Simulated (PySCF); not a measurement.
Someone meant to run CCSD/STO-3G run with PySCF on C4H9Cl, triplet, at the geometry of the source list (a higher spin typed on purpose: for a closed-shell molecule this is an excited state).

Here is a job for PySCF.
```python
from pyscf import gto, scf, cc

mol = gto.Mole()
mol.atom = '''
    C    -0.298700    1.426100   -0.009000
    C     0.031300   -0.019500    0.334200
    C     1.359800   -0.446300   -0.273500
    C    -1.094500   -0.959000   -0.073700
    Cl    0.199500   -0.124400    2.131600
    H    -0.408100    1.530000   -1.086400
    H    -1.227600    1.729700    0.466900
    H     0.494400    2.089500    0.326700
    H     2.161000    0.207800    0.060900
    H     1.602700   -1.465700    0.015500
    H     1.298100   -0.396300   -1.358500
    H    -1.226800   -0.923800   -1.152900
    H    -2.027400   -0.667200    0.401900
    H    -0.863800   -1.980900    0.216300
'''
mol.basis = 'sto-3g'
mol.charge = 0
mol.spin = 2
mol.verbose = 5
mol.build()

mf = scf.UHF(mol)
mf.kernel()

mycc = cc.CCSD(mf, frozen=18)
mycc.kernel()
print('E(CCSD) = %.10f' % mycc.e_tot)
```

The log (banner, timings and long lists left out):

```
PySCF version 2.14.0

[INPUT] verbose = 5
[INPUT] max_memory = 4000
[INPUT] num. atoms = 14
[INPUT] num. electrons = 50
[INPUT] charge = 0
[INPUT] spin (= nelec alpha-beta = 2S) = 2
[INPUT] symmetry False subgroup None
[INPUT] Mole.unit = angstrom
[INPUT] Symbol           X                Y                Z      unit          X                Y                Z       unit  Magmom
[...]
[INPUT] ---------------- BASIS SET ----------------
[INPUT] l, kappa, [nprim/nctr], expnt,             c_1 c_2 ...
[INPUT] C
[...]
                                13.045096         0.53532814
                                3.5305122         0.44463454
[...]
                                0.6834831         0.39951283
                                0.2222899         0.70011547
[...]
                                0.6834831         0.60768372
                                0.2222899         0.39195739
[INPUT] H
[...]
                                0.62391373        0.53532814
                                0.1688554         0.44463454
[INPUT] Cl
[...]
                                109.5358542       0.5353281423
                                29.64467686       0.4446345422
[...]
                                9.053563477       0.3995128261
                                2.944499834       0.7001154689
[...]
                                0.5940934274      0.2255954336
                                0.232524141       0.900398426
[...]
                                9.053563477       0.6076837186
                                2.944499834       0.3919573931
[...]
                                0.5940934274      0.5951670053
                                0.232524141       0.462001012

nuclear repulsion = 242.347989540722
number of shells = 26
number of NR pGTOs = 114
number of NR cGTOs = 38
basis = sto-3g
ecp = {}

******** <class 'pyscf.scf.uhf.UHF'> ********
method = UHF
initial guess = minao
damping factor = 0
level_shift factor = 0
DIIS = <class 'pyscf.scf.diis.CDIIS'>
diis_start_cycle = 1
diis_space = 8
diis_damp = 0
SCF conv_tol = 1e-09
SCF conv_tol_grad = None
SCF max_cycles = 50
direct_scf = True
direct_scf_tol = 1e-13
number electrons alpha = 26  beta = 24
Set gradient conv threshold to 3.16228e-05
E1 = -1314.1205682674483  E2 = 461.9323009342061  Ecoul = 513.898217205787  Exc = -51.96591627158085
init E= -609.84027779252
cond(S) = 12.77181182152705

  alpha mo_energy =
[-103.96089286  -11.1268572   -11.12514006  -11.12513528  -11.11747589
[...]
 -5.48420193e-01 -5.04727703e-01 -4.99375582e-01 -4.76176221e-01
 -4.40299232e-01 -4.17492062e-01 -4.01826286e-01 -3.78966406e-01
  3.48505846e-02  4.85245576e-01  6.52301232e-01  6.54106720e-01
  6.94672691e-01  7.35504699e-01  7.37762865e-01  7.42920667e-01
  7.69064071e-01  7.78143956e-01  7.80742368e-01  8.34894300e-01
  8.55777933e-01  8.55901454e-01]
multiplicity <S^2> = 2.008473  2S+1 = 3.0056433
E1 = -1319.6725540398463  E2 = 468.1540435305979  Ecoul = 519.8735863808018  Exc = -51.719542850203936
Extra cycle  E= -609.170520968526  delta_E= -7.05e-12  |g|= 1.34e-06  |ddm|= 3.85e-06
converged SCF energy = -609.170520968526  <S^2> = 2.008473  2S+1 = 3.0056433

******** <class 'pyscf.cc.uccsd.UCCSD'> ********
CC2 = 0
CCSD nocc = (np.int64(8), np.int64(6)), nmo = (20, 20)
frozen orbitals 18
max_cycle = 50
direct = 0
conv_tol = 1e-07
conv_tol_normt = 1e-06
diis_space = 6
diis_start_cycle = 0
diis_start_energy_diff = 1e+09
Init t2, MP2 energy = -0.0464144249798672
Init E_corr(UCCSD) = -0.0464144249810784
cycle = 1  E_corr(UCCSD) = -0.0550464195183131  dE = -0.00863199454  norm(t1,t2) = 0.0313258
cycle = 2  E_corr(UCCSD) = -0.0570133904803246  dE = -0.00196697096  norm(t1,t2) = 0.0106261
cycle = 3  E_corr(UCCSD) = -0.0579008240344172  dE = -0.000887433554  norm(t1,t2) = 0.00509114
cycle = 4  E_corr(UCCSD) = -0.0578552594437991  dE = 4.55645906e-05  norm(t1,t2) = 0.00167403
cycle = 5  E_corr(UCCSD) = -0.0578622700531057  dE = -7.01060931e-06  norm(t1,t2) = 0.000353106
cycle = 6  E_corr(UCCSD) = -0.0578623017562772  dE = -3.17031715e-08  norm(t1,t2) = 9.2396e-05
cycle = 7  E_corr(UCCSD) = -0.0578618821491429  dE = 4.19607134e-07  norm(t1,t2) = 3.64175e-05
cycle = 8  E_corr(UCCSD) = -0.0578618517309783  dE = 3.04181646e-08  norm(t1,t2) = 1.60193e-05
cycle = 9  E_corr(UCCSD) = -0.0578618815696097  dE = -2.98386314e-08  norm(t1,t2) = 9.52365e-06
cycle = 10  E_corr(UCCSD) = -0.0578618718326443  dE = 9.7369654e-09  norm(t1,t2) = 4.27179e-06
cycle = 11  E_corr(UCCSD) = -0.0578618821539739  dE = -1.03213296e-08  norm(t1,t2) = 1.97767e-06
cycle = 12  E_corr(UCCSD) = -0.0578619001245483  dE = -1.79705744e-08  norm(t1,t2) = 1.40453e-06
cycle = 13  E_corr(UCCSD) = -0.0578619125839164  dE = -1.2459368e-08  norm(t1,t2) = 1.06719e-06
cycle = 14  E_corr(UCCSD) = -0.0578619100223845  dE = 2.56153183e-09  norm(t1,t2) = 7.84559e-07
UCCSD converged
E(UCCSD) = -609.2283828785489  E_corr = -0.05786191002238452
E(CCSD) = -609.2283828785
```

**Question.** Diagnose this run.

**Answer.** frozen was given the number of core electrons, but PySCF counts orbitals: 18 orbitals of each spin are frozen, valence ones among them, and only 8 of the 26 alpha and 6 of the 24 beta electrons are correlated. The run ends without an error, but with the wrong result: -609.22838 Eh against -609.43665 Eh for the correct input (130.7 kcal/mol). Mend: give the number of core orbitals, or none as in the mended run.
```diff
-mycc = cc.CCSD(mf, frozen=18)
+mycc = cc.CCSD(mf)
 mycc.kernel()
```
